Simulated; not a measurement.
Reaction (formal exchange of groups at a Ge–Ge bond): `[GeH3][SiH2][SiH2][SiH2][GeH2][GeH3]` + `CCO` → `OC[CH2][GeH3]` + `[GeH3][SiH2][SiH2][SiH2][GeH3]`

Isolated molecules relaxed with PBE0-D4/def2-TZVP; ΔE leaves out vibrations. CCSD(T)/CBS adds triple-zeta CCSD(T) − MP2 to the extrapolated MP2 energy (def2 sets, frozen cores). Functionals use def2-TZVPP. For Ge outer-core shells are correlated without core-valence functions, which leaves a few kJ/mol of doubt a bond. Scalar relativity is left out up to krypton. One conformer a species, not always the lowest.

`[GeH3][SiH2][SiH2][SiH2][GeH2][GeH3]`:

Cartesian coordinates in Å:
```
Ge -1.598 -1.949 0.991
Si -2.181 0.222 0.208
Si -0.901 1.821 1.331
Si 1.364 1.305 1.077
Ge 1.885 0.984 -1.227
Ge 1.424 -1.267 -2.003
H -2.066 -2.121 2.447
H -2.241 -3.051 0.134
H -0.071 -2.137 0.958
H -3.637 0.451 0.418
H -1.899 0.318 -1.251
H -1.156 3.178 0.769
H -1.270 1.833 2.775
H 2.208 2.401 1.631
H 1.681 0.055 1.822
H 1.089 1.987 -2.084
H 3.383 1.265 -1.464
H 1.935 -1.440 -3.444
H 2.136 -2.290 -1.102
H -0.084 -1.565 -1.984
```

`CCO`:

Cartesian coordinates in Å:
```
C -0.864 0.090 0.283
C 0.530 0.329 -0.257
O 1.446 -0.678 0.124
H -1.531 0.912 0.011
H -0.845 0.004 1.371
H -1.291 -0.831 -0.125
H 0.937 1.260 0.145
H 0.500 0.435 -1.350
H 1.119 -1.520 -0.202
```

`OC[CH2][GeH3]`:

```xyz
12

O     1.944    1.222   -0.553
C     0.733    0.508   -0.721
C     0.239    0.086    0.640
Ge   -1.440   -0.921    0.571
H     2.263    1.493   -1.417
H     0.891   -0.377   -1.354
H    -0.021    1.136   -1.217
H     0.087    0.969    1.268
H     0.993   -0.534    1.131
H    -1.263   -2.203   -0.263
H    -1.878   -1.309    1.992
H    -2.549   -0.070   -0.076
```

`[GeH3][SiH2][SiH2][SiH2][GeH3]`:

```xyz
17

Ge    1.473   -1.727   -1.378
Si    0.329    0.287   -1.922
Si    0.557    1.821   -0.173
Si   -0.009    0.742    1.822
Ge   -2.112   -0.347    1.577
H     1.391   -2.745   -2.528
H     2.956   -1.437   -1.088
H     0.854   -2.362   -0.121
H    -1.117   -0.018   -2.115
H     0.863    0.841   -3.198
H     1.963    2.311   -0.118
H    -0.342    2.990   -0.384
H    -0.071    1.704    2.958
H     1.028   -0.281    2.131
H    -3.197    0.670    1.185
H    -2.539   -1.038    2.883
H    -2.029   -1.410    0.468
```

Problem. Is it downhill or uphill in electronic energy at CCSD(T)/CBS, and by how much? (Best estimate.)

Solution. The program gave: Uphill: ΔE = +57.2 kJ/mol.

Problem. What do these levels give: PBE0-D4, ωB97X-V, ωB97M-V, PBE0, CCSD(T)/def2-TZVPP, SCS-MP2/def2-QZVPP? (Estimate.)

Solution. The calculation gave: PBE0-D4 64.6, ωB97X-V 56.2, ωB97M-V 58.3, PBE0 59.4, CCSD(T)/def2-TZVPP 57.3, SCS-MP2/def2-QZVPP 53.1 kJ/mol.

Largest T1 diagnostic among the species: 0.013.

The D4 term adds +8.4 kJ/mol with B3LYP and +5.3 kJ/mol with PBE0; it sums over pairs of atoms, weighted by their polarisabilities, and B3LYP, whose exchange is more repulsive, gets the larger term. In def2-TZVPP, CCSD(T) changes the Hartree–Fock value by +8.8 kJ/mol (the triples alone add +1.2 kJ/mol) and MP2 changes it by +9.0 kJ/mol.

B3LYP here is the variant with VWN-RPA as its local correlation; programs differ in this.

Wall times of runs on species here (9 to 20 atoms): PBE0-D4/def2-TZVPP single point (4 runs), 2.2 to 5.5 s each on 2 to 4 threads, plus one NVIDIA H100 GPU for 2 of the runs; B97M-V/def2-TZVPP single point (3 runs), 5 to 9 s each on 2 to 4 threads, plus one NVIDIA H100 GPU for 2 of the runs; wB97M-V/def2-TZVPP single point (4 runs), 7 to 14 s each on 2 to 4 threads, plus one NVIDIA H100 GPU for 2 of the runs; MP2/def2-QZVPP single point (4 runs), 13 to 30 s each on 2 to 4 threads, plus one NVIDIA H100 GPU for 2 of the runs; CCSD(T)/def2-TZVPP single point (4 runs), 30 s to 4.1 min each on 2 to 4 threads, plus one NVIDIA H100 GPU for 2 of the runs; PBE0-D4/def2-TZVP vibrational analysis, 63 s on 2 threads. They ran on AMD EPYC 7R13 or Arm Neoverse V1 (where recorded). Some hosts and some GPUs were shared with other jobs. The program was a development build.
